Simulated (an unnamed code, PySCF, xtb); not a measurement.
Energy difference R1 → P1 + P2, each structure at its B3LYP-D3(BJ)/def2-SVP stationary point, reached from a drawn start (curvature not checked).
R1, H12Si5 (SMILES [SiH3][Si]([SiH3])([SiH3])[SiH3]) (charge 0, multiplicity 1):
```xyz
17

Si    -0.4096    -0.8759    -2.1415
Si     0.0000     0.0000     0.0000
Si    -0.0118     2.3476    -0.0986
Si    -1.6741    -0.7302     1.4782
Si     2.0955    -0.7414     0.7618
H     -1.7387    -0.4141    -2.6409
H     -0.4054    -2.3683    -2.0966
H      0.6462    -0.4210    -3.0942
H      0.2472     2.9209     1.2554
H     -1.3376     2.8358    -0.5814
H      1.0473     2.8287    -1.0346
H     -3.0134    -0.2666     1.0086
H     -1.6806    -2.2214     1.5523
H     -1.4283    -0.1824     2.8452
H      2.1201    -2.2327     0.8302
H      3.1717    -0.2852    -0.1671
H      2.3716    -0.1935     2.1230
```
P1: H8Si4 (SMILES [SiH2]=[Si]([SiH3])[SiH3]), charge 0, multiplicity 1.
P2: SiH4 (SMILES [SiH4]), charge 0, multiplicity 1.

P less R. No zero-point or thermal terms.

Cores are frozen in the correlated methods. CBS: X⁻³ extrapolation of the correlation energy, Hartree–Fock from the larger set.

Codes used: unnamed code (Gaussian basis) for Hartree–Fock, density functionals and correlated methods; PySCF for the D3/D4 terms; xtb for the GFN methods. No computed number here is a measurement.

The comparison value is 45.80 kcal/mol (MP2/CBS(cc-pV(T+d)Z, cc-pV(Q+d)Z) + ΔCCSD(T)/cc-pV(T+d)Z). It is a level with limits of its own, not the exact answer.

Question: Order these levels by how close they come to the comparison value for the reaction energy, closest first: HF/cc-pV(T+d)Z, r2SCAN-D4/def2-TZVPP, SVWN5/def2-TZVPP, GFN2-xTB, HF/cc-pV(Q+d)Z. Give each level's value less the comparison value.

Answer: HF/cc-pV(T+d)Z (-0.34 kcal/mol), HF/cc-pV(Q+d)Z (-0.51 kcal/mol), r2SCAN-D4/def2-TZVPP (1.56 kcal/mol), SVWN5/def2-TZVPP (3.21 kcal/mol), GFN2-xTB (-18.46 kcal/mol)

The unnamed code is a program for electronic structure.
